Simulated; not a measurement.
Values are calculated unless marked as measured or tabulated.
All-electron atom: the seaborgium ion Sg13+ in [Rn] 5f7 (the NIST ground configuration).

Code: a radial shooting solver on a logarithmic mesh with Libxc functionals. Model: non-relativistic Kohn-Sham, LB94 model potential, spin-polarised, spherical densities, point nucleus; open shells are filled with parallel spins first (spin-orbit coupling, left out, can overturn this in heavy ions); relativity is left out, which matters for an element this heavy.

Energy parts (hartree):
part                   energy
kinetic            35921.4538
electron-nucleus  -84259.5650
Hartree            13004.5732
(The LB94 potential has no energy functional, so no total or exchange-correlation energy is given.)

Orbitals (lengths in bohr, moments of r in powers of bohr; r(max) is where P^2 peaks; r(90%) holds 90 % of the orbital's charge):
orbital  occ.  eigenvalue (hartree)    r(max)      <r^2>   <1/r>  r(90%)
1s down     1             -4974.426  0.009467  0.0002709   105.5  0.0253
1s up       1             -4974.426  0.009467  0.0002709   105.5  0.0253
2s down     1             -897.1341   0.05100   0.004114   25.17  0.0907
2s up       1             -897.1299   0.05100   0.004114   25.17  0.0907
2p down     3             -872.7287   0.03939   0.003008   25.24  0.0803
2p up       3             -872.7255   0.03939   0.003008   25.24  0.0803
3s up       1             -244.9273    0.1366    0.02423   10.04   0.212
3s down     1             -244.8793    0.1366    0.02423   10.04   0.212
3p up       3             -232.5209    0.1276    0.02195   10.02   0.205
3p down     3             -232.4804    0.1276    0.02194   10.02   0.205
3d up       5             -209.2363   0.09881    0.01638   9.989   0.182
3d down     5             -209.2141   0.09881    0.01638   9.990   0.182
4s up       1             -74.23293    0.2927     0.1035   4.675   0.430
4s down     1             -74.22426    0.2928     0.1036   4.672   0.430
4p up       3             -68.19029    0.2882     0.1023   4.612   0.431
4p down     3             -68.17782    0.2884     0.1024   4.608   0.431
4d up       5             -56.83345    0.2742    0.09795   4.488   0.428
4d down     5             -56.81025    0.2743    0.09805   4.484   0.429
4f up       7             -40.90791    0.2257    0.08475   4.305   0.412
4f down     7             -40.86274    0.2258    0.08487   4.303   0.412
5s up       1             -24.41430    0.5764     0.3949   2.302   0.833
5s down     1             -24.29061    0.5754     0.3929   2.311   0.831
5p up       3             -21.82398    0.5864     0.4161   2.225   0.859
5p down     3             -21.69348    0.5853     0.4137   2.235   0.857
5d up       5             -17.13067    0.6080     0.4675   2.063   0.921
5d down     5             -16.98739    0.6065     0.4643   2.073   0.918
5f up       7             -11.15816    0.6520     0.5985   1.772    1.07
5f down     0             -10.99924    0.6490     0.5946   1.784    1.06
6s up       1             -10.17159     1.107      1.432   1.167    1.58
6s down     1             -10.02139     1.112      1.453   1.155    1.59
6p up       3              -9.17266     1.159      1.584   1.105    1.66
6p down     3              -9.03716     1.165      1.612   1.091    1.68
6d up       0              -7.45318     1.283      1.975  0.9809    1.86
6d down     0              -7.35060     1.295      2.019  0.9652    1.88
7s up       0              -5.67878     1.971      4.135  0.6863    2.64
7s down     0              -5.63908     1.984      4.179  0.6841    2.66

The highest occupied level is 6p down at -245.91 eV. The configuration is held as typed, so some empty levels lie below it. For comparison, the ionisation energy in NIST's Atomic Spectra Database is 285 eV (theoretical). In exact Kohn-Sham theory the highest level is minus the ionisation energy, but local and semilocal functionals leave it too shallow, through self-interaction and a potential that decays too fast; potentials with the right tail come closer. The electron density at the nucleus is 8.642e+05 e/bohr^3. Spin moment in Bohr magnetons: 7. The density falls to 0.001 e/bohr^3 at r = 2.45 bohr. The spin density at the nucleus is -0.485 e/bohr^3 (1s 0.013, 2s 0.047, 3s -3.725, 4s 5.426, 5s -7.938, 6s 5.692). Summed over all electrons, <r^2> = 27.96 bohr^2, which gives a Langevin (diamagnetic) susceptibility term of -22.1 x 10^-6 cm^3/mol.

Timing: the run behind this took 0.34 s (wall time) on one thread (processor not recorded).
